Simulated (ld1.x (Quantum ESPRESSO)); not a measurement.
# Logarithmic derivatives: lithium, RRKJ

ld1.x (Quantum ESPRESSO) 7.5 input, shortened:

```
&input
   title='Li', zed=3., rel=1, dft='PBESOL', iswitch=3,
   config='[He] 2s1 2p0 3d-2'
 /
 &inputp
   pseudotype=2, tm=.false., rho0=0.02, lloc=0,
   nlcc=.false.
 /
3
2P  2  1   0.00   0.00  4.20  4.20  0.0
3D  3  2  -2.00   0.30  4.35  4.35  0.0
1S  1  0   2.00   0.00  0.60  0.60  0.0
 &test
   configts(1)='1s2 2s1 2p0'
 /
```

Occupied shells without a wave of their own: 2s. They enter only through the test configuration that unscreens the potential.

The phase is arctan(r·u′/u) with u = r·R(r), unwrapped; energies in Ry, scanned from -6 to 5 Ry. A pole is an energy at which the radial function vanishes at the test radius. The pseudo phase is shifted by a multiple of π to meet the all-electron one at the reference energy, and phase errors are pseudo minus all-electron; the curves can meet again beyond the range given. Levels narrower than the energy grid can be missing from the lists of poles.

| channel | radius (bohr) | reference energy (Ry) | poles, all-electron | poles, pseudo | unbroken range about the reference energy with phases within 0.05 rad | phase error 1 Ry above the reference energy (rad) |
| --- | --- | --- | --- | --- | --- | --- |
| s | 4.69 | -3.78 | 0.05, 1.84, 4.68 | 0.05, 1.84, 4.70 | below 3.0 | +0.000 |
| p | 4.69 | -0.08 | 0.23, 1.71, 4.16 | 0.23, 2.26 | below 0.6 | +0.927 |
| d | 4.69 | 0.30 | 1.00, 3.08 | 1.02, 4.40 | below 1.5 | +0.022 |

Phases in the s channel:

| E (Ry) | all-electron | pseudo |
| --- | --- | --- |
| -6.00 | 1.482 | 1.482 |
| -5.74 | 1.480 | 1.480 |
| -5.48 | 1.478 | 1.478 |
| -5.22 | 1.475 | 1.475 |
| -4.96 | 1.472 | 1.472 |
| -4.70 | 1.470 | 1.470 |
| -4.44 | 1.467 | 1.467 |
| -4.18 | 1.463 | 1.463 |
| -3.92 | 1.459 | 1.459 |
| -3.66 | 1.455 | 1.455 |
| -3.40 | 1.450 | 1.450 |
| -3.14 | 1.445 | 1.445 |
| -2.88 | 1.439 | 1.439 |
| -2.62 | 1.432 | 1.432 |
| -2.36 | 1.423 | 1.423 |
| -2.10 | 1.413 | 1.413 |
| -1.84 | 1.401 | 1.401 |
| -1.58 | 1.384 | 1.384 |
| -1.32 | 1.361 | 1.361 |
| -1.06 | 1.327 | 1.327 |
| -0.80 | 1.268 | 1.268 |
| -0.54 | 1.119 | 1.119 |
| -0.28 | 0.004 | 0.009 |
| -0.02 | -1.490 | -1.489 |
| 0.24 | -1.712 | -1.710 |
| 0.50 | -1.917 | -1.914 |
| 0.76 | -2.667 | -2.648 |
| 1.02 | -4.227 | -4.219 |
| 1.28 | -4.534 | -4.532 |
| 1.54 | -4.642 | -4.640 |
| 1.80 | -4.704 | -4.703 |
| 2.06 | -4.754 | -4.753 |
| 2.32 | -4.807 | -4.805 |
| 2.58 | -4.882 | -4.879 |
| 2.84 | -5.049 | -5.039 |
| 3.10 | -5.952 | -5.871 |
| 3.36 | -7.432 | -7.412 |
| 3.62 | -7.667 | -7.662 |
| 3.88 | -7.750 | -7.748 |
| 4.14 | -7.796 | -7.794 |
| 4.40 | -7.827 | -7.825 |
| 4.66 | -7.852 | -7.851 |
| 4.92 | -7.875 | -7.874 |

Time and hardware: the calculation behind this took 0.75 s (wall time) on one thread (processor not recorded).
